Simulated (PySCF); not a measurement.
Structure problem from calculated spectra and properties.

Elements present: C, F, H and O. Monoisotopic mass: 148.0136 u.

| Quantity | Value |
| --- | --- |
| Rotational structure | rotational constants A, B, C: 3.256, 0.519, 0.486 GHz [GFN2-xTB] |
| NMR, other nuclei | isotropic shieldings of nuclei other than C and H, by class: -338 (1 O), 234 (3 F) ppm [GIAO PBE0/pcSseg-1] |
| 13C NMR | chemical shifts (computed TMS as zero) by class: 190.7 (1 C), 150.2 (1 C), 130.8 (1 C), 124.3 (1 C), 92.4 (1 C), 88.2 (1 C) ppm [GIAO PBE0/pcSseg-1] |
| 1H NMR | chemical shifts (computed TMS as zero) by class: 9.70 (1 H), 7.48 (1 H), 6.78 (1 H) ppm [GIAO PBE0/pcSseg-1] |
| Dipole | 1.73 D [PBE0/pcSseg-1] |

The electronic properties come from PySCF, for the isolated species, density fitting. Levels stand in brackets. Geometry: GFN2-xTB, one conformer, isolated molecule. NMR values are class means; diastereotopic atoms form classes of their own.

Question: Which formula fits the mass and the elements?

Answer: C6H3F3O (calculated 148.0136). No other formula that holds each of these elements comes within 0.0003 u with a fitting electron parity and a possible valence count.

Question: What is the compound? Reason from the data.

Answer: Numbering: `[CH2:1]=[C:2]([C:3]#[C:4][C:5]([F:6])([F:7])[F:8])[CH:9]=[O:10]`. Its formula, C6H3F3O, gives 4 degrees of unsaturation: 0 rings and 4 π bonds in the structure found. 6 carbons fall into 6 classes; from least to most shielded: aldehyde carbon [C9] (190.7 ppm), terminal =CH2 carbon [C1] (150.2 ppm), fully substituted alkene carbon [C2] (130.8 ppm), CF3 carbon [C5] (124.3 ppm), alkyne carbon [C3] (92.4 ppm), alkyne carbon [C4] (88.2 ppm). Hydrogen classes from least to most shielded: 1 H on an aldehyde carbon, C9 (9.70 ppm), 1 H on a terminal =CH2 carbon, C1 (7.48 ppm), 1 H on a terminal =CH2 carbon, C1 (6.78 ppm). The other shieldings belong to: -338 ppm, aldehyde oxygen [O10]; 234 ppm, fluorine of a CF3 group [F6/F7/F8]. The optimised geometry has point group C1 and is an asymmetric top. Structure: `C=C(C#CC(F)(F)F)C=O`. Computed isomers that give other values at the same levels: `CC(=O)C#CC(F)=C(F)F` (13C chemical shifts (computed TMS as zero) by class: 184.6 (1 C), 176.5 (1 C), 123.6 (1 C), 112.9 (1 C), 81.2 (1 C), 35.4 (1 C) ppm); `O=C1CC=C1C(F)=C(F)F` (13C chemical shifts (computed TMS as zero) by class: 184.1 (1 C), 169.9 (1 C), 159.5 (1 C), 147.4 (1 C), 131.1 (1 C), 52.3 (1 C) ppm); `FC(F)=C(F)c1ccco1` (13C chemical shifts (computed TMS as zero) by class: 167.5 (1 C), 149.0 (1 C), 148.4 (1 C), 134.0 (1 C), 118.7 (1 C), 116.5 (1 C) ppm). The assignments are read from this structure; whether some other isomer fits the data as well wasn't checked.

Shape of the structure used: `[CH2:1]=[C:2]([C:3]#[C:4][C:5]([F:6])([F:7])[F:8])[CH:9]=[O:10]`: C1–C2–C9–O10 0°.

Timing: 4 timed runs behind this (PBE0/pcSseg-1 NMR shielding; inputs of 13 atoms) took 25 to 38 s of wall time each, on one thread of Arm Neoverse V1 (where recorded). Some hosts were shared, so the times are rough.
